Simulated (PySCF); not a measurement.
Constitutional and geometric isomers with formula C3H4O. All species are isolated molecules in the gas phase. One relaxed conformer stands for each flexible species; it need not be the lowest. Strings in code marks are SMILES.

Method: B3LYP-D3(BJ)/def2-TZVP run with PySCF. All candidates: neutral, multiplicity 1. B3LYP has the VWN-RPA correlation part, as in Gaussian. 

The dipole moment is 2.69 D. The HOMO is -5.48 eV and the HOMO–LUMO gap is 5.39 eV.

**Question.** Which member has these values?
(A) `CC1=CO1`
(B) `CC=C=O`
(C) `C#COC`
(D) `O=C1CC1`

**Answer.** A, `CC1=CO1`. The others give `C#COC`: 2.02 D, -6.80 eV, 7.64 eV; `CC=C=O`: 1.88 D, -6.41 eV, 5.30 eV; `O=C1CC1`: 2.94 D, -6.78 eV, 5.57 eV
